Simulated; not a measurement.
Results of a calculation; reference values are marked as such.
Ionisation of the radium ion Ra2+, [Rn], to [Hg] 6p5 as the strength of local exchange is varied. Level of theory: scalar-relativistic Kohn-Sham, Slater X-alpha exchange (alpha = 2/3 is LDA exchange), no correlation, spin-polarised, spherical densities, point nucleus (a radial shooting solver on a logarithmic mesh with Libxc functionals).

| alpha | E(Ra2+) (hartree) | exchange (hartree) | IE (eV) | -e of the level emptied (eV) | <r> of it (bohr) |
|---|---|---|---|---|---|
| 0.653 | -24943.1868 | -405.3627 | 32.150 | 27.245 (6p) | 2.075 |
| 0.667 | -24951.9418 | -414.1972 | 32.361 | 27.453 (6p) | 2.071 |
| 0.676 | -24957.5716 | -419.8798 | 32.497 | 27.586 (6p) | 2.068 |
| 0.761 | -25010.8043 | -473.6710 | 33.798 | 28.865 (6p) | 2.042 |
| 0.805 | -25038.4041 | -501.6031 | 34.481 | 29.538 (6p) | 2.028 |
| 0.863 | -25074.8316 | -538.5136 | 35.391 | 30.435 (6p) | 2.011 |
| ? | -24980.1035 | -442.6348 | 33.045 | 28.125 (6p) | 2.057 |

Which alpha was used in the last row?

Answer. alpha = 0.712. NIST Atomic Spectra Database: 31 +/- 1.6 eV (theoretical). The central value is not met in this range of alpha. Open shells are spherical and high-spin; term and fine-structure splittings are not resolved. Spin-orbit splitting is averaged out at the scalar-relativistic level.

Beside tabulated values, note that scalar-relativistic runs lack spin-orbit coupling.

Time and hardware: 14 timed runs behind this needed 0.24 to 0.25 s of wall time each (median 0.24 s), on one thread (processor not recorded).
